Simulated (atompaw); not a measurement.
Cutoff test, neptunium (Np), PAW (atompaw)

```
Element                 : neptunium (Np)
Generator               : atompaw 4.2.0.5
Type                    : PAW
Functional              : LDA (PW92)
Relativity              : non-relativistic
Frozen core             : [Xe] 4f14 5d10
Valence charge          : 15
Reference configuration : 5f4 6s2 6p6 6d1 7s2 7p0
Partial waves           : 6s (bound): rc 2.20 bohr; 7s (bound): rc 3.00 bohr; 6p (bound): rc 3.00 bohr; 7p (bound, empty): rc 3.00 bohr; 6d (bound): rc 3.00 bohr; 6d channel at 0.15 Ry: rc 3.00 bohr; 5f (bound): rc 3.00 bohr; 5f channel at 0.7 Ry: rc 3.00 bohr
Local potential         : bessel scheme, radius 2.70 bohr
Core correction         : smooth core density matched at 2.15 bohr
Augmentation charge     : sinc compensation charge, radius 1.52 bohr; PAW radius 3.00 bohr; waves and projectors: custom rrkj gramschmidtortho
```

The pseudo-atom Hamiltonian at the reference potential is diagonalised in spherical Bessel functions j_l(qr) that vanish at 20 bohr, with q² up to the cutoff. All-electron valence levels (Ry): 6s -2.7237, 7s -0.2645, 6p -1.6863, 7p -0.1094, 6d -0.2864, 5f -0.8284.

Q: How do the lowest levels (Ry) of each channel move with the cutoff, and are there ghosts?

A:

```csv
cutoff (Ry),s #1,s #2,p #1,p #2,d #1,f #1,Σ f·Δε (mRy)
8,-2.7186,-0.2599,-1.6848,-0.0959,-0.2807,-0.6640,691.6
10,-2.7226,-0.2637,-1.6860,-0.1013,-0.2857,-0.7967,133.1
12,-2.7235,-0.2643,-1.6860,-0.1067,-0.2863,-0.8235,22.2
15,-2.7235,-0.2643,-1.6863,-0.1091,-0.2863,-0.8282,1.9
18,-2.7236,-0.2644,-1.6863,-0.1092,-0.2864,-0.8282,1.3
21,-2.7236,-0.2645,-1.6863,-0.1092,-0.2864,-0.8283,0.7
25,-2.7236,-0.2645,-1.6863,-0.1093,-0.2864,-0.8284,0.2
30,-2.7237,-0.2645,-1.6863,-0.1093,-0.2864,-0.8284,0.1
400,-2.7237,-0.2645,-1.6863,-0.1094,-0.2864,-0.8284,0.0
```

Result: no extra level below or beside the all-electron valence levels (s, p, d, f tested); 10 mRy is reached at 15 Ry and 1 mRy at 21 Ry.

Timing: the atompaw run behind this took 2.1 s on one thread (processor not recorded).
